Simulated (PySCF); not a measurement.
**³³S chemical shifts**

[PySCF: geometry: GFN2-xTB; NMR shieldings at PBE0/pcSseg-1/GIAO; in vacuum; one averaged value for each set of equivalent atoms; non-relativistic; single conformer]

Shieldings were converted by a linear fit to measured shifts: ³³S: δ = 158.28 − 0.937σ (rms 33.3 ppm, 20 shifts vs sulfate, solution or neat liquid). A few per cent of atoms miss by over 2 rms, more outside the fitted compound classes.

Q: Give the ³³S shifts of `C=N[SiH]1SCCS1`, `CN=P1(C)CCSCC1`.

A: 
```tsv
compound	environment	δ (ppm)
C=N[SiH]1SCCS1	sulfur bonded to C, Si, in a 5-membered ring (×2)	-392
CN=P1(C)CCSCC1	sulfide sulfur	-290
```

Q: Match the shifts 908, 154, -246, -306, -392 ppm to `C=C(C[SiH3])[SiH2]OC(C)=S`, `C#C/C=C\C(=S)/C=C\C`, `C=N[SiH]1SCCS1`, `P[SiH2][SiH2][C@@H]1CCS1`, `CS/C([SiH3])=C\[SiH2]P`.

A: 908: C#C/C=C\C(=S)/C=C\C (thione sulfur); 154: C=C(C[SiH3])[SiH2]OC(C)=S (thione sulfur); -246: CS/C([SiH3])=C\[SiH2]P (sulfide sulfur); -306: P[SiH2][SiH2][C@@H]1CCS1 (sulfide sulfur); -392: C=N[SiH]1SCCS1 (sulfur bonded to C, Si, in a 5-membered ring).

Timing: 7 timed runs behind this (PBE0/pcSseg-1 NMR shielding; inputs of 14 to 23 atoms) needed 24 s to 2.6 min of wall time each (median 67 s), on one thread of various Arm Neoverse and Intel Xeon processors (where recorded). Some hosts were shared with other jobs, which can slow a run.
